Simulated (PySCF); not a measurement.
Compound: C5H11NO.
Bonds: C1–N2, N2–C3, C3–C4, C4–O5, O5–C6, C6–C7, N2–C7. Hydrogens: H8, H9, H10 on C1; H11, H12 on C3; H13, H14 on C4; H15, H16 on C6; H17, H18 on C7.

Method: PBE0-D3(BJ)/def2-SVP geometry optimisation, gas phase (PySCF).

Task: What internal coordinates does the optimisation give?

Result: 
```tsv
bond	length (bohr)	order
C1–N2	2.716	single
N2–C3, N2–C7	2.733	single
C3–C4, C6–C7	2.868	single
C4–O5, O5–C6	2.650	single
C1–H8	2.106	single
C1–H9, C1–H10	2.081	single
C3–H11, C7–H17	2.084	single
C3–H12, C7–H18	2.109	single
C4–H13, C6–H16	2.097	single
C4–H14, C6–H15	2.079	single
```

Bonds in one row agree within 0.02 bohr and their mean is given. Orders are formal, as drawn. A selection of angles:
```tsv
angle	degrees
N2–C1–H8	113.2
N2–C1–H9	110.1
H8–C1–H9	107.7
C1–N2–C3	112.9
C3–N2–C7	110.8
N2–C3–C4	110.1
N2–C3–H11	109.3
N2–C3–H12	111.6
C4–C3–H11	109.5
H11–C3–H12	107.3
C3–C4–O5	111.4
C3–C4–H13	109.0
C3–C4–H14	110.6
O5–C4–H13	110.3
O5–C4–H14	107.2
H13–C4–H14	108.4
C4–O5–C6	111.1
```

Dihedral angles: C1–N2–C3–C4 177° (antiperiplanar); N2–C3–C4–O5 56° (synclinal); C3–C4–O5–C6 -58° (synclinal); C4–O5–C6–C7 58° (synclinal); O5–C6–C7–N2 -56° (synclinal); C1–N2–C7–C6 -177° (antiperiplanar).

N2 (tertiary amine nitrogen) is pyramidal (angles 112.9°, 112.9° and 110.8°, sum 336.6°, 0.41 Å off the plane of its three neighbours). Of the pairs four or more bonds apart, H9···H11 is among the closest relative to their van der Waals radii: 2.39 Å, 100 % of the sum of Bondi's values. The 6-membered ring N2–C3–C4–O5–C6–C7 has internal angles of 110.1° to 111.4° (sum 665°, against 720° for a flat polygon); it is puckered, 0.23 Å rms from its mean plane, widest ring torsion 58°. O5 (cyclic ether oxygen) is bent (angle 111.1°).

Point group: Cs (every atom within 0.08 Å of its image). PBE0-D3(BJ)/def2-SVP frequencies: not computed here. One conformer, not necessarily the lowest.

Timing: the PBE0-D3(BJ)/def2-SVP geometry optimisation behind this (18 atoms in its input) needed 72 s of wall time on one thread of Intel Xeon at 2.6 GHz, with a peak memory of 0.65 GiB. The host was shared with other jobs, which can slow a run.
